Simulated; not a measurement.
Values are calculated unless marked as measured or tabulated.
Species: Fr I. Configuration: [Rn] 7s1 (the NIST ground configuration).

Code: a radial shooting solver on a logarithmic mesh with Libxc functionals. Model: scalar-relativistic Kohn-Sham, Slater X-alpha with alpha = 0.568, spin-unpolarised, spherical densities, finite nucleus; Fermi nuclear charge, rms radius 5.6951 fm.

Energy parts (eV):
| part | energy |
|---|---|
| total | -657599.19 |
| kinetic | 756426.54 |
| electron-nucleus | -1653255.97 |
| Hartree | 248621.64 |
| exchange | -9391.40 |

Orbitals (lengths in bohr, moments of r in powers of bohr; r(90%) holds 90 % of the orbital's charge):
[
 {"orbital": "1s", "occ.": "2", "eigenvalue (eV)": "-101086.7", "<r^4>": "2.636e-07", "<r^2>": "0.0003064", "r(90%)": "0.0273"},
 {"orbital": "2s", "occ.": "2", "eigenvalue (eV)": "-18471.63", "<r^4>": "0.00003712", "<r^2>": "0.004614", "r(90%)": "0.0971"},
 {"orbital": "2p", "occ.": "6", "eigenvalue (eV)": "-15623.10", "<r^4>": "0.00003210", "<r^2>": "0.004016", "r(90%)": "0.0936"},
 {"orbital": "3s", "occ.": "2", "eigenvalue (eV)": "-4547.103", "<r^4>": "0.001321", "<r^2>": "0.02961", "r(90%)": "0.236"},
 {"orbital": "3p", "occ.": "6", "eigenvalue (eV)": "-3744.453", "<r^4>": "0.001518", "<r^2>": "0.03115", "r(90%)": "0.245"},
 {"orbital": "3d", "occ.": "10", "eigenvalue (eV)": "-2983.841", "<r^4>": "0.001168", "<r^2>": "0.02586", "r(90%)": "0.230"},
 {"orbital": "4s", "occ.": "2", "eigenvalue (eV)": "-1093.456", "<r^4>": "0.02780", "<r^2>": "0.1392", "r(90%)": "0.503"},
 {"orbital": "4p", "occ.": "6", "eigenvalue (eV)": "-830.9033", "<r^4>": "0.03791", "<r^2>": "0.1608", "r(90%)": "0.544"},
 {"orbital": "4d", "occ.": "10", "eigenvalue (eV)": "-545.7329", "<r^4>": "0.04921", "<r^2>": "0.1779", "r(90%)": "0.583"},
 {"orbital": "4f", "occ.": "14", "eigenvalue (eV)": "-236.1276", "<r^4>": "0.06597", "<r^2>": "0.1886", "r(90%)": "0.626"},
 {"orbital": "5s", "occ.": "2", "eigenvalue (eV)": "-216.4652", "<r^4>": "0.5678", "<r^2>": "0.6330", "r(90%)": "1.07"},
 {"orbital": "5p", "occ.": "6", "eigenvalue (eV)": "-138.8509", "<r^4>": "0.9650", "<r^2>": "0.8152", "r(90%)": "1.22"},
 {"orbital": "5d", "occ.": "10", "eigenvalue (eV)": "-53.7314", "<r^4>": "2.451", "<r^2>": "1.247", "r(90%)": "1.54"},
 {"orbital": "6s", "occ.": "2", "eigenvalue (eV)": "-26.0765", "<r^4>": "18.76", "<r^2>": "3.552", "r(90%)": "2.56"},
 {"orbital": "6p", "occ.": "6", "eigenvalue (eV)": "-10.1951", "<r^4>": "60.43", "<r^2>": "6.115", "r(90%)": "3.42"},
 {"orbital": "7s", "occ.": "1", "eigenvalue (eV)": "-1.3889", "<r^4>": "2901", "<r^2>": "41.29", "r(90%)": "9.07"}
]

The highest occupied level is 7s at -1.389 eV. The density falls to 0.001 e/bohr^3 at r = 4.90 bohr.

The run behind this took 0.2 s of wall time on one thread (processor not recorded).
